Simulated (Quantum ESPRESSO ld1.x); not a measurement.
Values are calculated unless marked as measured or tabulated.
Nd+, configuration [Xe] 4f4 6s1. Level of theory: Dirac Kohn-Sham, PBE, spin-unpolarised, spherical densities, point nucleus; open shells are shared between the two j in proportion to 2j + 1 (ld1.x of Quantum ESPRESSO 7.5).

Normalised radial functions P(r) = r R(r) (large component), r in bohr:

r           4d5/2    5s1/2    6s1/2
0.003312   0.0001   0.0920   0.0313
0.005267   0.0005   0.1216   0.0413
0.00831    0.0019   0.1456   0.0495
0.01311    0.0068   0.1455   0.0495
0.02085    0.0232   0.0891   0.0303
0.0329     0.0713  -0.0442  -0.0151
0.0519     0.1938  -0.2047  -0.0696
0.08255    0.4382  -0.2039  -0.0692
0.1302     0.7089   0.1103   0.0379
0.2071     0.6058   0.3480   0.1177
0.3268    -0.2496  -0.1241  -0.0451
0.5156    -1.2064  -0.5075  -0.1667
0.8201    -1.1115   0.3125   0.1276
1.294     -0.4108   0.9748   0.2592
2.041     -0.0561   0.5739  -0.1764
3.247     -0.0018   0.1050  -0.5668
5.123     0.0000   0.0049  -0.4136
8.147     0.0000   0.0000  -0.0964
12.85      0.0000   0.0000  -0.0049

4d5/2: eigenvalue -120.78 eV, 1 radial node at r = 0.295 bohr, <r> = 0.712 bohr, 90 % of the charge inside 1.07 bohr. 5s1/2: eigenvalue -46.369 eV, 4 radial nodes at r = 0.0290, 0.115, 0.302, 0.719 bohr, <r> = 1.47 bohr, 90 % of the charge inside 2.12 bohr. 6s1/2: eigenvalue -8.196 eV, 5 radial nodes at r = 0.0290, 0.115, 0.300, 0.701, 1.76 bohr, <r> = 4.02 bohr, 90 % of the charge inside 5.82 bohr.

The calculation behind this took 0.81 s on one thread (processor not recorded).
